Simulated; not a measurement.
# Molecular dynamics of C$_{3}$H$_{11}$Al

Input:

```yaml
crystal:
  periodic: [false, false, false]
  atoms:
    - { symbol: Al, position_ang: [-0.017722, -0.442141, -0.091393] }
    - { symbol: C, position_ang: [-0.066096, -0.017412, 2.053712] }
    - { symbol: H, position_ang: [-0.992987, -0.202892, 2.620671] }
    - { symbol: H, position_ang: [0.804161, -0.222606, 2.698865] }
    - { symbol: H, position_ang: [-0.040582, 1.069461, 1.837934] }
    - { symbol: C, position_ang: [1.77394, -0.017811, -0.793413] }
    - { symbol: H, position_ang: [1.932973, -0.426617, -1.806594] }
    - { symbol: H, position_ang: [1.932153, 1.0741, -0.85935] }
    - { symbol: H, position_ang: [2.570098, -0.425026, -0.146127] }
    - { symbol: C, position_ang: [-1.799482, -0.082969, -0.852376] }
    - { symbol: H, position_ang: [-2.601577, -0.510976, -0.226223] }
    - { symbol: H, position_ang: [-1.991146, 1.00256, -0.933255] }
    - { symbol: H, position_ang: [-1.91292, -0.505101, -1.866221] }
    - { symbol: H, position_ang: [0.004668, -2.090022, 0.582081] }
    - { symbol: H, position_ang: [-0.023679, -1.346348, 1.33589] }
basis:
  gaussian: { orbitals: "6-31G*" }
hamiltonian:
  xc: blyp
  dispersion: d4
md:
  timestep: 0.5
  n_steps: 200
  ensemble: nve
  temperature: 300.0
  initial_velocities: maxwell_boltzmann
  seed: 2113
```

Command:

```bash
$ dft run input.yaml --threads 2 --pin off --max-ram 3072MiB --backend cpu --events-out ev --progress --plain --runs-dir out
```

It starts at the highest image of a converged band. Of that band: A structure lower than the first end lies on the path between it and the top, so the climb from that side starts below the end, which may itself be a saddle point or a shallow side well. Neighbouring images differ by up to 1.3 eV, so the band resolves the path poorly. A vibrational analysis at the climbing image gives one clearly imaginary mode, 1275i cm⁻¹: a first-order saddle point.

Output, in part (step lines, the closing report, with atoms numbered from 0):

```
md step     0: t =     0.00 fs  T =   300.0 K  F+E_penalty+E_count = -9883.51934865 eV  E_kin = 0.504114 eV  conserved = -9883.01523465 eV  (27 SCF iters)
[... lines left out ...]
Total energy: -9884.32546697 eV, -363.2422610748 hartree
Atom 0 at    -0.038813    -1.049189    -1.237975 Å, force     0.340690    -0.357487    -0.229736 eV/Å
Atom 1 at     0.074202     0.628031     3.650648 Å, force    -1.803253     2.500552    -1.036754 eV/Å
Atom 2 at    -0.560425     1.287978     4.361252 Å, force     0.821300    -1.131898    -0.822471 eV/Å
Atom 3 at     0.448201     1.341727     2.834778 Å, force    -0.446201    -0.918445     0.708171 eV/Å
Atom 4 at    -0.533299    -0.182390     3.209279 Å, force    -0.005416     0.239961     0.052417 eV/Å
Atom 5 at     1.461476     0.065537    -0.494471 Å, force    -0.372285    -0.312866    -0.508260 eV/Å
Atom 6 at     2.551774    -0.004881    -0.688454 Å, force    -0.452978     0.032173    -0.158103 eV/Å
Atom 7 at     1.001412     1.005439    -0.898127 Å, force     0.764712     0.036313     0.239906 eV/Å
Atom 8 at     1.295754     0.099225     0.591607 Å, force     0.025368     0.107330     0.219638 eV/Å
Atom 9 at    -1.572073     0.115652    -0.692511 Å, force    -0.362588    -0.447655    -0.115950 eV/Å
Atom 10 at    -2.497045    -0.232659    -0.201730 Å, force     0.204428    -0.366333     0.138278 eV/Å
Atom 11 at    -1.090342     0.844990    -0.016885 Å, force    -0.262364     0.186848    -0.172234 eV/Å
Atom 12 at    -1.971489     0.613949    -1.594962 Å, force     0.251617     0.346522    -0.054219 eV/Å
Atom 13 at     0.031297    -2.383934    -2.300117 Å, force    -0.137766     0.782618     0.675470 eV/Å
Atom 14 at     0.911617     0.225458     4.136499 Å, force     1.434736    -0.697633     1.063846 eV/Å
Dipole moment:    -0.046555     0.091693     0.109368 e Å
```

The steps, from the saved trajectory:

```json
{"time (fs)": "0", "T (K)": "300", "potential energy less start (eV)": "0.000", "conserved less start (meV/atom)": "0.00"}
{"time (fs)": "3", "T (K)": "181", "potential energy less start (eV)": "0.203", "conserved less start (meV/atom)": "0.23"}
{"time (fs)": "6", "T (K)": "258", "potential energy less start (eV)": "0.073", "conserved less start (meV/atom)": "0.10"}
{"time (fs)": "9", "T (K)": "356", "potential energy less start (eV)": "-0.093", "conserved less start (meV/atom)": "0.08"}
{"time (fs)": "12", "T (K)": "497", "potential energy less start (eV)": "-0.330", "conserved less start (meV/atom)": "0.07"}
{"time (fs)": "15", "T (K)": "640", "potential energy less start (eV)": "-0.572", "conserved less start (meV/atom)": "0.03"}
{"time (fs)": "18", "T (K)": "630", "potential energy less start (eV)": "-0.552", "conserved less start (meV/atom)": "0.19"}
{"time (fs)": "21", "T (K)": "879", "potential energy less start (eV)": "-0.975", "conserved less start (meV/atom)": "-0.09"}
{"time (fs)": "24", "T (K)": "782", "potential energy less start (eV)": "-0.807", "conserved less start (meV/atom)": "0.20"}
{"time (fs)": "27", "T (K)": "831", "potential energy less start (eV)": "-0.893", "conserved less start (meV/atom)": "-0.03"}
{"time (fs)": "30", "T (K)": "681", "potential energy less start (eV)": "-0.637", "conserved less start (meV/atom)": "0.23"}
{"time (fs)": "33", "T (K)": "854", "potential energy less start (eV)": "-0.932", "conserved less start (meV/atom)": "-0.11"}
{"time (fs)": "36", "T (K)": "797", "potential energy less start (eV)": "-0.833", "conserved less start (meV/atom)": "0.13"}
{"time (fs)": "39", "T (K)": "892", "potential energy less start (eV)": "-0.994", "conserved less start (meV/atom)": "0.02"}
{"time (fs)": "42", "T (K)": "839", "potential energy less start (eV)": "-0.904", "conserved less start (meV/atom)": "0.17"}
{"time (fs)": "45", "T (K)": "928", "potential energy less start (eV)": "-1.055", "conserved less start (meV/atom)": "0.01"}
{"time (fs)": "48", "T (K)": "888", "potential energy less start (eV)": "-0.987", "conserved less start (meV/atom)": "0.02"}
{"time (fs)": "51", "T (K)": "790", "potential energy less start (eV)": "-0.821", "conserved less start (meV/atom)": "0.13"}
{"time (fs)": "54", "T (K)": "853", "potential energy less start (eV)": "-0.929", "conserved less start (meV/atom)": "0.04"}
{"time (fs)": "57", "T (K)": "864", "potential energy less start (eV)": "-0.945", "conserved less start (meV/atom)": "0.11"}
{"time (fs)": "60", "T (K)": "877", "potential energy less start (eV)": "-0.970", "conserved less start (meV/atom)": "0.01"}
{"time (fs)": "63", "T (K)": "795", "potential energy less start (eV)": "-0.829", "conserved less start (meV/atom)": "0.18"}
{"time (fs)": "66", "T (K)": "942", "potential energy less start (eV)": "-1.079", "conserved less start (meV/atom)": "-0.06"}
{"time (fs)": "69", "T (K)": "844", "potential energy less start (eV)": "-0.913", "conserved less start (meV/atom)": "0.10"}
{"time (fs)": "72", "T (K)": "783", "potential energy less start (eV)": "-0.811", "conserved less start (meV/atom)": "0.04"}
{"time (fs)": "75", "T (K)": "693", "potential energy less start (eV)": "-0.659", "conserved less start (meV/atom)": "0.17"}
{"time (fs)": "78", "T (K)": "799", "potential energy less start (eV)": "-0.838", "conserved less start (meV/atom)": "-0.01"}
{"time (fs)": "81", "T (K)": "737", "potential energy less start (eV)": "-0.733", "conserved less start (meV/atom)": "0.10"}
{"time (fs)": "84", "T (K)": "757", "potential energy less start (eV)": "-0.767", "conserved less start (meV/atom)": "0.03"}
{"time (fs)": "87", "T (K)": "742", "potential energy less start (eV)": "-0.741", "conserved less start (meV/atom)": "0.13"}
{"time (fs)": "90", "T (K)": "836", "potential energy less start (eV)": "-0.900", "conserved less start (meV/atom)": "0.03"}
{"time (fs)": "93", "T (K)": "775", "potential energy less start (eV)": "-0.797", "conserved less start (meV/atom)": "0.09"}
{"time (fs)": "96", "T (K)": "711", "potential energy less start (eV)": "-0.689", "conserved less start (meV/atom)": "0.08"}
{"time (fs)": "99", "T (K)": "725", "potential energy less start (eV)": "-0.713", "conserved less start (meV/atom)": "0.09"}
```

All steps were run. The conserved energy stayed within 0.24 meV per atom of its start (net change 0.025 meV per atom), so the integration is sound. The kinetic energy rose, since the run started high on the potential surface and went downhill. It ends in pieces (C2H7Al + CH4), so much of that is their flight and rotation, not heat. A run of 0.1 ps of so small a system gives no equilibrium averages. The orbitals stay closed-shell, which can raise the energy where a bond breaks towards radicals; this wasn't checked here.

Between its relaxed ends the band would form Al1–H14, C2–H15 and break Al1–C2, H14–H15. These pairs go: Al1–H14 1.78 → 1.71 Å, C2–H15 1.51 → 1.05 Å, Al1–C2 2.19 → 5.17 Å, H14–H15 1.06 → 7.00 Å. In the last frame they stand as after the step (other bonds may differ from the relaxed reactants and products). Also parted: Al1–H15 1.69 → 5.60 Å. It ends as C2H7Al + CH4. Pairs count as bonded within 1.25 times the sum of covalent radii (0.12 Å more for H–H).

Last frame:

```xyz
15
Properties=species:S:1:pos:R:3
Al -0.039 -1.049 -1.238
C 0.074 0.628 3.651
H -0.560 1.288 4.361
H 0.448 1.342 2.835
H -0.533 -0.182 3.209
C 1.462 0.066 -0.494
H 2.552 -0.005 -0.689
H 1.001 1.005 -0.898
H 1.296 0.099 0.592
C -1.572 0.116 -0.693
H -2.497 -0.233 -0.202
H -1.090 0.845 -0.017
H -1.972 0.614 -1.595
H 0.031 -2.384 -2.300
H 0.912 0.226 4.136
```

Run time: 9.8 min on 2 threads of Arm Neoverse N1, with other jobs on the host, peak memory 0.14 GiB.
